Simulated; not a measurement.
Input:

```yaml
crystal:
  periodic: [false, false, false]
  atoms:
    - { symbol: Si, position_ang: [-0.7885, 0.2126, 0.0488] }
    - { symbol: Si, position_ang: [0.935, -1.4539, 1.0594] }
    - { symbol: H, position_ang: [-1.2626, -1.0836, -0.5409] }
    - { symbol: H, position_ang: [-1.9465, 0.5804, 0.8495] }
    - { symbol: C, position_ang: [-0.3535, 1.1213, -1.5589] }
    - { symbol: H, position_ang: [0.5822, 0.382, 1.0993] }
    - { symbol: Cl, position_ang: [0.2366, 2.092, 1.3303] }
    - { symbol: H, position_ang: [1.9365, -1.4339, 2.1212] }
    - { symbol: H, position_ang: [-0.0906, -2.4076, 1.4573] }
    - { symbol: H, position_ang: [1.5869, -1.9008, -0.1662] }
    - { symbol: H, position_ang: [0.0454, 2.1139, -1.3945] }
    - { symbol: H, position_ang: [-1.2493, 1.2197, -2.163] }
    - { symbol: H, position_ang: [0.3686, 0.5579, -2.1423] }
basis:
  gaussian: { orbitals: "6-31G*" }
hamiltonian:
  xc: revpbe
  dispersion: d4
relax:
  f_tol: 0.15
  max_steps: 25
  restrain:
    - { distance: [0, 6], at: 2.13, k: 30.0 }
    - { distance: [5, 1], at: 1.42, k: 30.0 }
    - { distance: [0, 1], at: 3.52, k: 30.0 }
    - { distance: [5, 6], at: 2.63, k: 30.0 }
```

Command:

```bash
$ dft run input.yaml --threads 2 --pin off --max-ram 3072MiB --backend cpu --events-out ev --progress --plain --runs-dir out
```

Hardware: 2 threads of Intel(R) Xeon(R) Platinum 8488C (Sapphire Rapids) (shared host).

Q: Roughly how long does this run take, and how much memory?

A: 26 s, with a peak of 0.15 GiB, for 18 ionic steps.
